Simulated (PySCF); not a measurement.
Computed vibrations of PtH2(CO)2

PtH2(CO)2 (singlet). PySCF 2.14.0, RKS BP86, Pt def2-SVP with ECP60, H def2-SVP, C def2-SVP, O def2-SVP; non-relativistic Hamiltonian with scalar-relativistic core potentials where named; density fitting; no spin-orbit coupling. Central differences of gradients.

```xyz
7

Pt    0.2357    0.2357    0.0000
H     1.8433    0.4209    0.0000
H     0.4209    1.8433    0.0000
C    -1.7150    0.4878    0.0000
O    -2.8381    0.7427    0.0000
C     0.4878   -1.7150    0.0000
O     0.7427   -2.8381    0.0000
```

Run from Python with OMP_NUM_THREADS=2. Where DIIS fails, smearing, a level shift and second-order steps follow.
It took 54 s on 2 threads of Arm Neoverse V1, on a shared host.

What are the harmonic wavenumbers and infrared intensities?

Modes are labelled in C2v; negative numbers are unstable modes, those under 60 cm⁻¹ near the noise; a finer grid moves soft modes by up to 10 cm⁻¹.
```json
{"cm⁻¹": "75", "km/mol": "0.4", "symmetry": "a1"}
{"cm⁻¹": "172", "km/mol": "9.8", "symmetry": "b1"}
{"cm⁻¹": "214", "km/mol": "0.0", "symmetry": "a2"}
{"cm⁻¹": "267", "km/mol": "5.7", "symmetry": "b2"}
{"cm⁻¹": "396", "km/mol": "10.7", "symmetry": "b2"}
{"cm⁻¹": "410", "km/mol": "0.8", "symmetry": "a1"}
{"cm⁻¹": "464", "km/mol": "10.8", "symmetry": "a1"}
{"cm⁻¹": "673", "km/mol": "2.6", "symmetry": "b1"}
{"cm⁻¹": "698", "km/mol": "0.0", "symmetry": "a2"}
{"cm⁻¹": "742", "km/mol": "49.9", "symmetry": "b2"}
{"cm⁻¹": "778", "km/mol": "72.7", "symmetry": "a1"}
{"cm⁻¹": "2041", "km/mol": "394.4", "symmetry": "b2"}
{"cm⁻¹": "2084", "km/mol": "85.6", "symmetry": "a1"}
{"cm⁻¹": "2156", "km/mol": "400.6", "symmetry": "b2"}
{"cm⁻¹": "2175", "km/mol": "174.8", "symmetry": "a1"}
```

Is this a minimum?

Yes. Ideal gas at 298.15 K and 1 bar: S = 346.2 J/(mol K), Cp = 95.3 J/(mol K), H − H(0 K) = 19.6 kJ/mol (rigid rotor, harmonic modes, spin degeneracy alone).
